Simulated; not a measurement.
Molecular dynamics of Cl3GaH2

Input file:

```yaml
crystal:
  periodic: [false, false, false]
  atoms:
    - { symbol: Ga, position_ang: [-0.323606, 0.335625, -0.266097] }
    - { symbol: H, position_ang: [1.355527, 0.064409, -0.360366] }
    - { symbol: Cl, position_ang: [-1.428916, -0.468865, -1.920109] }
    - { symbol: Cl, position_ang: [-0.855267, 2.170691, 0.710871] }
    - { symbol: H, position_ang: [1.126386, -0.692292, 0.448786] }
    - { symbol: Cl, position_ang: [0.125875, -1.409668, 1.386916] }
basis:
  gaussian: { orbitals: def2-SVP }
hamiltonian:
  xc: pbe
  dispersion: d4
md:
  timestep: 0.5
  n_steps: 200
  ensemble: nve
  temperature: 300.0
  initial_velocities: maxwell_boltzmann
  seed: 11036
```

Launched with:

```bash
$ dft run input.yaml --threads 2 --pin off --max-ram 3072MiB --backend cpu --events-out ev --progress --plain --runs-dir out
```

It starts at the highest image of a converged band, a first-order saddle point between two minima.

Output, in part (step lines, the closing report, with atoms numbered from 0):

```
md step     0: t =     0.00 fs  T =   300.0 K  F+E_penalty+E_count = -89939.40433685 eV  E_kin = 0.155112 eV  conserved = -89939.24922485 eV  (24 SCF iters)
md step     1: t =     0.50 fs  T =   298.6 K  F+E_penalty+E_count = -89939.40359047 eV  E_kin = 0.154364 eV  conserved = -89939.24922609 eV  (29 SCF iters)
md step     2: t =     1.00 fs  T =   294.2 K  F+E_penalty+E_count = -89939.40134539 eV  E_kin = 0.152125 eV  conserved = -89939.24922038 eV  (29 SCF iters)
md step     3: t =     1.50 fs  T =   287.2 K  F+E_penalty+E_count = -89939.39770997 eV  E_kin = 0.148502 eV  conserved = -89939.24920768 eV  (28 SCF iters)
md step     4: t =     2.00 fs  T =   278.0 K  F+E_penalty+E_count = -89939.39290156 eV  E_kin = 0.143713 eV  conserved = -89939.24918867 eV  (29 SCF iters)
md step     5: t =     2.50 fs  T =   267.0 K  F+E_penalty+E_count = -89939.38723554 eV  E_kin = 0.138071 eV  conserved = -89939.24916489 eV  (29 SCF iters)
md step     6: t =     3.00 fs  T =   255.2 K  F+E_penalty+E_count = -89939.38110165 eV  E_kin = 0.131963 eV  conserved = -89939.24913864 eV  (29 SCF iters)
md step     7: t =     3.50 fs  T =   243.3 K  F+E_penalty+E_count = -89939.37492752 eV  E_kin = 0.125816 eV  conserved = -89939.24911184 eV  (28 SCF iters)
[... lines left out ...]
Total energy: -89939.65725564 eV, -3305.2214408554 hartree
Atom 0 at    -0.060073     0.692737    -0.630184 Å, force     0.023503     0.230508     0.702066 eV/Å
Atom 1 at     1.509035     0.767647    -0.945108 Å, force    -0.588241    -0.025513     0.081947 eV/Å
Atom 2 at    -1.512267    -0.620816    -1.506776 Å, force    -0.024731    -0.059091    -0.334505 eV/Å
Atom 3 at    -1.064363     2.017209     0.830192 Å, force     0.457048    -0.275031    -0.445749 eV/Å
Atom 4 at     0.967800    -1.293227     2.047432 Å, force     0.232699     0.061541     0.203750 eV/Å
Atom 5 at    -0.099850    -1.809512     1.541519 Å, force    -0.100279     0.067586    -0.207508 eV/Å
Dipole moment:     0.606846    -0.101002     0.111866 e Å
```

The steps, from the saved trajectory:

```
time (fs)  T (K)  potential energy less start (eV)  conserved less start (meV/atom)
      0.0    300                             0.000                             0.00
      3.0    255                             0.023                             0.01
      6.0    206                             0.049                             0.03
      9.0    215                             0.044                             0.01
     12.0    215                             0.044                             0.02
     15.0    233                             0.035                             0.02
     18.0    298                             0.001                             0.01
     21.0    325                            -0.013                             0.01
     24.0    356                            -0.029                             0.03
     27.0    456                            -0.081                             0.01
     30.0    547                            -0.127                             0.01
     33.0    604                            -0.157                             0.02
     36.0    696                            -0.205                             0.00
     39.0    749                            -0.232                             0.01
     42.0    757                            -0.236                             0.02
     45.0    786                            -0.251                             0.01
     48.0    802                            -0.259                             0.01
     51.0    809                            -0.263                             0.03
     54.0    870                            -0.295                             0.00
     57.0    890                            -0.305                             0.02
     60.0    935                            -0.328                             0.01
     63.0    986                            -0.355                             0.01
     66.0   1005                            -0.364                             0.01
     69.0   1012                            -0.368                             0.02
     72.0   1050                            -0.388                            -0.01
     75.0   1009                            -0.366                             0.03
     78.0   1009                            -0.366                             0.00
     81.0    980                            -0.351                             0.01
     84.0    941                            -0.331                             0.01
     87.0    917                            -0.319                             0.02
     90.0    903                            -0.312                             0.00
     93.0    846                            -0.282                             0.03
     96.0    852                            -0.286                             0.00
     99.0    803                            -0.260                             0.02
```

All steps were run. The conserved energy stayed within 0.033 meV per atom of its start (net change 0.015 meV per atom), so the integration is sound. The system heated up, since it started high on the potential surface and ran downhill. A run of 0.1 ps of so small a system gives no equilibrium averages. The orbitals stay closed-shell, which can raise the energy where a bond breaks towards radicals; this wasn't checked here.

The step under study would form Ga1–Cl6, H2–H5 and break Ga1–H2, H5–Cl6. These pairs go: Ga1–Cl6 2.45 → 3.31 Å, H2–H5 1.13 → 3.67 Å, Ga1–H2 1.70 → 1.60 Å, H5–Cl6 1.55 → 1.29 Å. In the last frame they stand as before the step (other bonds may differ from the relaxed reactants and products). It ends as Cl2GaH + ClH. Pairs count as bonded within 1.25 times the sum of covalent radii (0.12 Å more for H–H).

Last frame:

```xyz
6
Properties=species:S:1:pos:R:3
Ga -0.060 0.693 -0.630
H 1.509 0.768 -0.945
Cl -1.512 -0.621 -1.507
Cl -1.064 2.017 0.830
H 0.968 -1.293 2.047
Cl -0.100 -1.810 1.542
```

Time of the run: 5.6 min on 2 threads of Arm Neoverse V1, with other jobs on the host, peak memory 0.14 GiB.
